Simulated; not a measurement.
Reactions of CH4AlClSe (`Cl[CH2][AlH][SeH]`).

Computed with an electronic-structure code on PBE0-D4/def2-TZVP structures; ΔE is electronic, products minus reactants. CCSD(T)/CBS adds triple-zeta CCSD(T) − MP2 to the extrapolated MP2 energy (def2 sets, frozen cores). This one scheme is used for every species. Functionals use def2-TZVPP. Elements past krypton have def2 core potentials. For Se, Te outer-core shells are correlated without core-valence functions, which leaves a few kJ/mol of doubt a bond. Scalar relativity is left out up to krypton. Each species was taken in one conformer, which may not be the lowest. Close contacts that the SMILES don't draw, and that count in the energies: Cl···Al 2.55 Å in `C[O][AlH][CH2]Cl`; Al···Cl 2.46 Å in `Cl[CH2][AlH][Cl]`; Cl···Al 2.70 Å in `[NH2][AlH][CH2]Cl`; Cl···Al 2.48 Å in `[SiH3][CH2][AlH][CH2]Cl`.

| reaction | r2SCAN-D4 (kJ/mol) | PBE-D4 (kJ/mol) | ωB97X-V (kJ/mol) | PBE0-D4 (kJ/mol) |
| --- | --- | --- | --- | --- |
| `Cl[CH2][AlH][SeH]` + CH₃OH → `C[O][AlH][CH2]Cl` + H₂Se | -21 | -11 | -20 | -9 |
| `Cl[CH2][AlH][SeH]` + HCl → `Cl[CH2][AlH][Cl]` + H₂Se | -58 | -47 | -55 | -49 |
| `Cl[CH2][AlH][SeH]` + NH₃ → `[NH2][AlH][CH2]Cl` + H₂Se | 26 | 32 | 24 | 34 |
| `Cl[CH2][AlH][SeH]` + H–F → `[F][AlH][SeH]` + `CCl` | -192 | -178 | -192 | -180 |
| `Cl[CH2][AlH][SeH]` + `[SiH3][TeH]` → `ClC[SiH2][TeH]` + `[AlH2][SeH]` | 1 | 1 | -1 | 0 |
| `Cl[CH2][AlH][SeH]` + `CC` → `C[CH2][AlH][SeH]` + `CCl` | 7 | 7 | 5 | 6 |
| `Cl[CH2][AlH][SeH]` + `FC[SiH3]` → `FC([SiH3])CCl` + `[AlH2][SeH]` | 23 | 25 | 20 | 24 |
| `Cl[CH2][AlH][SeH]` + `CC[SiH3]` → `CC[SiH2][SeH]` + `[AlH2][CH2]Cl` | 72 | 69 | 66 | 68 |
| `Cl[CH2][AlH][SeH]` + `C[SiH3]` → `[SiH3][CH2][AlH][CH2]Cl` + H₂Se | 100 | 101 | 101 | 103 |
| `Cl[CH2][AlH][SeH]` + `BCN=C` → `BC/N=C/[SeH]` + `[AlH2][CH2]Cl` | 159 | 153 | 157 | 160 |

Question: Give the CCSD(T)/CBS values in the same order. (Estimate.)

Answer: The calculation gave: -13, -49, 31, -187, 0, 6, 24, 69, 105, 166 kJ/mol.

Largest T1 diagnostic: 0.012, for `BCN=C`.

Wall times of runs on species here (2 to 13 atoms): PBE-D4/def2-TZVPP single point (25 runs), 0.2 to 3.4 s each; r2SCAN-D4/def2-TZVPP single point (25 runs), 0.5 to 6.5 s each; PBE0-D4/def2-TZVP relaxation (25 runs), 0.65 to 60 s each; PBE0-D4/def2-TZVP vibrational analysis (18 runs), 1.2 s to 2.6 min each. They ran on 2 to 4 threads of various AMD EPYC and Arm Neoverse processors (where recorded). Some hosts were shared, and the program was a development build.
